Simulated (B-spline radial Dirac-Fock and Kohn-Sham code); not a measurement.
# Magnetic form factor of the 6d shell of Hs³⁺

System: Hs³⁺ in the configuration [Rn] 5f14 6d4 7s1 (predicted ground configuration).

The computed values come from a radial finite-basis atomic code: relativistic Hartree-Fock (Dirac-Fock) wave functions, averaged over the configuration. ⟨j_K⟩ is the integral of the 6d radial density with the spherical Bessel function j_K(4πsr), s = sin θ/λ.

```tsv
s (Å⁻¹)	⟨j0⟩	⟨j2⟩	⟨j4⟩
0	1.0000	0.0000	0.0000
0.05	0.9342	0.0260	0.0003
0.1	0.7601	0.0908	0.0037
0.15	0.5340	0.1641	0.0154
0.2	0.3156	0.2170	0.0370
0.25	0.1441	0.2353	0.0649
0.3	0.0326	0.2206	0.0921
0.35	-0.0251	0.1840	0.1124
0.4	-0.0441	0.1382	0.1225
0.45	-0.0400	0.0932	0.1222
0.5	-0.0253	0.0551	0.1134
0.6	0.0069	0.0072	0.0816
0.7	0.0241	-0.0087	0.0471
0.8	0.0258	-0.0069	0.0207
0.9	0.0191	0.0009	0.0050
1	0.0103	0.0082	-0.0018
1.1	0.0031	0.0124	-0.0028
1.2	-0.0013	0.0133	-0.0007
1.4	-0.0027	0.0094	0.0052
1.6	0.0004	0.0036	0.0080
```

Radial moments of the shell: ⟨r²⟩ = 3.688, ⟨r⁴⟩ = 21.36, ⟨r⁶⟩ = 184.1 in powers of bohr.
